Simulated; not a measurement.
Computed with an electronic-structure code.

Basis-set series for C2H8BFSi, SMILES `BC(F)C[SiH3]`. Charge 0, multiplicity 1. All single points use the PBE0-D4/def2-TZVP geometry. It is one conformer, not always the lowest.

```json
{"functional": "PBE0-D4", "basis": "def2-TZVPP", "functions": "278", "energy (Eh)": "-494.91361", "HOMO (eV)": "-8.39", "LUMO (eV)": "-1.37"}
{"functional": "PBE0-D4", "basis": "def2-QZVPP", "functions": "538", "energy (Eh)": "-494.93480", "HOMO (eV)": "-8.40", "LUMO (eV)": "-1.40"}
{"functional": "ωB97M-V", "basis": "def2-TZVPP", "functions": "278", "energy (Eh)": "-495.14925", "HOMO (eV)": "-10.67", "LUMO (eV)": "0.50"}
{"functional": "ωB97M-V", "basis": "def2-QZVPP", "functions": "538", "energy (Eh)": "-495.16908", "HOMO (eV)": "-10.68", "LUMO (eV)": "0.40"}
```

Q: Give the rows for def2-SVP. (Estimate.)

A: The calculation gave: 
```
functional     basis  functions  energy (Eh)  HOMO (eV)  LUMO (eV)
   PBE0-D4  def2-SVP        114   -494.57585      -8.36      -1.27
   ωB97M-V  def2-SVP        114   -494.79983     -10.62       0.77
```

Positive LUMOs are unbound and depend on the basis.

Wall times of runs on this molecule (13 atoms): PBE0-D4/def2-SVP single point, 1.8 s; wB97M-V/def2-SVP single point, 7 s; PBE0-D4/def2-QZVPP single point, 16 s; wB97M-V/def2-TZVPP single point, 21 s; wB97M-V/def2-QZVPP single point, 36 s; PBE0-D4/def2-TZVP vibrational analysis, 5.4 min. They ran on 4 threads (processor not recorded). The program was a development build.
